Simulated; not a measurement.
Reactions of `CC[N](C)[Zr]([OH])([OH])[OH]`.

Program: an electronic-structure code. Geometries: PBE0-D4/def2-TZVP. ΔE: electronic, gas phase. CCSD(T)/CBS adds triple-zeta CCSD(T) − MP2 to the extrapolated MP2 energy (def2 sets, frozen cores). This one scheme is used for every species. Elements past krypton have def2 core potentials. For Ga, Ge, Zr outer-core shells are correlated without core-valence functions, which leaves a few kJ/mol of doubt a bond. Scalar relativity is left out up to krypton. Each species was taken in one conformer, which may not be the lowest.

Q: Order these by ΔE at CCSD(T)/CBS, lowest first. (An estimate is asked.)
A. `CC[N](C)[Zr]([OH])([OH])[OH]` → `C[O][Zr]([NH2])([O]C)[O]C`
B. `CC[N](C)[Zr]([OH])([OH])[OH]` + `CC[N](C)[Ge]([Cl])([Cl])[Cl]` → `CC[N](C)[Zr]([OH])([OH])[N](C)CC` + `[OH][Ge]([Cl])([Cl])[Cl]`
C. `CC[N](C)[Zr]([OH])([OH])[OH]` + HCl → `[OH][Zr]([OH])([OH])[Cl]` + `CCNC`
D. `CC[N](C)[Zr]([OH])([OH])[OH]` + `C[NH][GaH][CH3]` → `C[NH][Zr]([OH])([OH])[OH]` + `CC[N](C)[GaH][CH3]`
E. `CC[N](C)[Zr]([OH])([OH])[OH]` + `C#[C][GaH][CH3]` → `C#[C][Zr]([OH])([OH])[OH]` + `CC[N](C)[GaH][CH3]`
F. `CC[N](C)[Zr]([OH])([OH])[OH]` + `C#C` → `C#[C][Zr]([OH])([OH])[OH]` + `CCNC`
G. `CC[N](C)[Zr]([OH])([OH])[OH]` → `CC(C)[NH][Zr]([OH])([OH])[OH]`

A: C (-109.4 kJ/mol), G (-41.9 kJ/mol), D (+3.2 kJ/mol), E (+12.7 kJ/mol), F (+25.0 kJ/mol), B (+58.3 kJ/mol), A (+89.8 kJ/mol).

Largest T1 diagnostic: 0.017, for `C#[C][Zr]([OH])([OH])[OH]`.

Wall-clock times of runs on species here (2 to 29 atoms): PBE0-D4/def2-TZVP relaxation (15 runs), 0.65 s to 2 min each on 2 to 11 threads, plus one NVIDIA H100 GPU for 6 of the runs; PBE0-D4/def2-TZVP vibrational analysis (10 runs), 1.5 s to 2.9 min each on 2 to 8 threads, plus one NVIDIA H100 GPU for one of the runs. They ran on various AMD EPYC and Arm Neoverse processors (where recorded). Some hosts and some GPUs were shared with other jobs. The program was a development build.
